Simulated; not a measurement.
`[CH3][GeH2][C]#CF` + H₂S → `[CH3][GeH2][SH]` + `C#CF` at 400 K and 1 bar (ligand exchange at a Ge–C bond).

Isolated molecules relaxed with PBE0-D4/def2-TZVP; ΔE leaves out vibrations. CCSD(T)/CBS is the MP2 limit (def2-TZVPP, def2-QZVPP) plus CCSD(T) − MP2 in def2-TZVPP, frozen cores. This one scheme is used for every species. For Ge outer-core shells are correlated without core-valence functions, which leaves a few kJ/mol of doubt a bond. Scalar relativity is left out up to krypton. Each species was taken in one conformer, which may not be the lowest.

```tsv
species	CCSD(T)/CBS energy (Eh)	H − E (kJ/mol)	S (J/(mol·K))
`[CH3][GeH2][C]#CF`	-2292.97901	203.1	388.4
H₂S	-398.97279	53.4	215.9
`[CH3][GeH2][SH]`	-2515.57584	190.8	357.6
`C#CF`	-176.38388	70.6	244.8
```

H − E and S are ideal-gas, rigid-rotor, harmonic terms from PBE0-D4/def2-TZVP, for one conformer and one mirror image of each species. 1 Eh = 2625.50 kJ/mol, R = 8.31446 J/(mol·K).

Q: By hand: ΔE, ΔH, ΔS and ΔG.

A: ΔE = (-2515.57584) + (-176.38388) − (-2292.97901) − (-398.97279) = -0.00792 Eh = -20.8 kJ/mol. Δ(H − E) = 190.8 + 70.6 − 203.1 − 53.4 = 4.9, so ΔH = -15.9 kJ/mol. ΔS = 357.6 + 244.8 − 388.4 − 215.9 = -1.9 J/(mol·K). ΔG = -15.9 − 400 × (-1.9)/1000 = -15.1 kJ/mol.

Q: By hand: the equilibrium constant, and the temperature at which ΔG would vanish if ΔH and ΔS stayed fixed.

A: log₁₀ K = −ΔG/(RT ln 10) = 2.0. ΔG = 0 at ΔH/ΔS = 8368 K, far beyond where these terms or the molecules hold.

The number of gas molecules stays the same, so ΔS is small and ΔH decides. A doubt of 5 kJ/mol in ΔE shifts log₁₀ K by 0.7 here. Other conformers and mirror images would add mixing entropy, several J/(mol·K) or more a flexible species. These are equilibria of isolated gas molecules and say nothing of rates. Largest T1 diagnostic: 0.013 (customary marks: 0.02 for closed shells, 0.045 for open ones).

Wall times of runs on species here (3 to 10 atoms): PBE0-D4/def2-TZVPP single point (4 runs), 0.25 to 6.5 s each on 2 to 4 threads; PBE0-D4/def2-TZVP relaxation (4 runs), 0.6 to 17 s each on 2 to 4 threads; MP2/def2-QZVPP single point, 13 s on 4 threads; PBE0-D4/def2-TZVP vibrational analysis (4 runs), 2.9 to 91 s each on 2 to 4 threads. They ran on AMD EPYC 7R13 or Intel Xeon 6975P-C (where recorded). Some hosts were shared, so the times are rough. The program was a development build.
